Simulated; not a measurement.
Program: an electronic-structure code.

Input file:

```yaml
crystal:
  lattice:
    - [8.051748, 0.0, 0.0]
    - [0.0, 8.051748, 0.0]
    - [0.0, 0.0, 8.051748]
  atoms:
    - { symbol: C, position: [0.33402558, 0.4806784, 0.36718762] }
    - { symbol: C, position: [0.23604873, 0.52920325, 0.50871124] }
    - { symbol: "N", position: [0.1513304, 0.56243226, 0.6241283] }
    - { symbol: H, position: [0.45510645, 0.54215544, 0.37159942] }
    - { symbol: H, position: [0.34979536, 0.34617033, 0.37017266] }
    - { symbol: H, position: [0.26827931, 0.51478713, 0.25245525] }
    - { symbol: C, position: [0.95771803, 0.83710847, 0.90647382] }
    - { symbol: C, position: [0.91349403, 0.78374384, 1.074002] }
    - { symbol: "N", position: [0.88500708, 0.74681307, 1.20915146] }
    - { symbol: H, position: [1.0667806, 0.92070653, 0.92314607] }
    - { symbol: H, position: [0.99687021, 0.74149226, 0.82555215] }
    - { symbol: H, position: [0.85811489, 0.91408724, 0.85625722] }
    - { symbol: C, position: [0.58716868, 0.95494496, 0.35687001] }
    - { symbol: C, position: [0.62063503, 1.09561983, 0.23638615] }
    - { symbol: "N", position: [0.62740369, 1.21241247, 0.15264491] }
    - { symbol: H, position: [0.49872143, 0.86788854, 0.29541161] }
    - { symbol: H, position: [0.69442812, 0.87408304, 0.3833867] }
    - { symbol: H, position: [0.54403457, 1.0133691, 0.4652564] }
    - { symbol: C, position: [0.49365385, 0.53439702, 0.92064776] }
    - { symbol: C, position: [0.41588828, 0.67263754, 1.00270438] }
    - { symbol: "N", position: [0.34791738, 0.78818373, 1.05427215] }
    - { symbol: H, position: [0.48489504, 0.55404843, 0.78944898] }
    - { symbol: H, position: [0.62599904, 0.53028888, 0.95032853] }
    - { symbol: H, position: [0.45265046, 0.42243297, 0.96812818] }
    - { symbol: C, position: [0.06145804, 0.12930735, 0.23234682] }
    - { symbol: C, position: [0.02653585, 0.07614074, 0.3993895] }
    - { symbol: "N", position: [-0.02596488, 0.0403853, 0.53211735] }
    - { symbol: H, position: [0.07951411, 0.2621208, 0.21832184] }
    - { symbol: H, position: [0.17602109, 0.0744892, 0.18350993] }
    - { symbol: H, position: [-0.05231191, 0.09384879, 0.15309527] }
    - { symbol: C, position: [0.79610554, 0.46363601, 0.57468167] }
    - { symbol: C, position: [0.65885219, 0.35148308, 0.59390202] }
    - { symbol: "N", position: [0.55114698, 0.26105399, 0.62613081] }
    - { symbol: H, position: [0.77602704, 0.57414968, 0.64340324] }
    - { symbol: H, position: [0.90942344, 0.4097005, 0.60994793] }
    - { symbol: H, position: [0.82052562, 0.49256669, 0.43915852] }
basis:
  ecutwfc: 420.0
kpoints:
  mp_grid: { grid: [1, 1, 1] }
hamiltonian:
  xc: pbe
  dispersion: d3bj
scf:
  occupations: { method: fermi_dirac, width: 0.02 }
  lower_state_search: "off"
  max_iter: 97
md:
  timestep: 0.5
  n_steps: 25
  ensemble: nve
  temperature: 30000.0
  initial_velocities: maxwell_boltzmann
  seed: 423058
```

Command:

```bash
$ dft run input.yaml --threads 1 --pin off --max-ram 3072MiB --backend cpu --events-out ev --progress --plain --runs-dir out
```

Task: What happens when this is run, and what is wrong with the input?

Result: The starting temperature is far beyond what bonds survive. The program accepted the input, but its numbers aren't properties of this system. The run went to its last step.

```
md step     0: t =     0.00 fs  T = 30000.0 K  F+E_penalty+E_count = -5601.30326561 eV  E_kin = 135.722999 eV  conserved = -5465.58026673 eV  (10 SCF iters)
[... lines left out ...]
```

The PBE-D3(BJ) dynamics run behind this (36 atoms in its input) took 1.8 min of wall time on one thread of Intel Xeon Platinum 8488C (Sapphire Rapids), with a peak memory of 0.55 GiB. The host was shared, so the time is rough. The program was a development build.
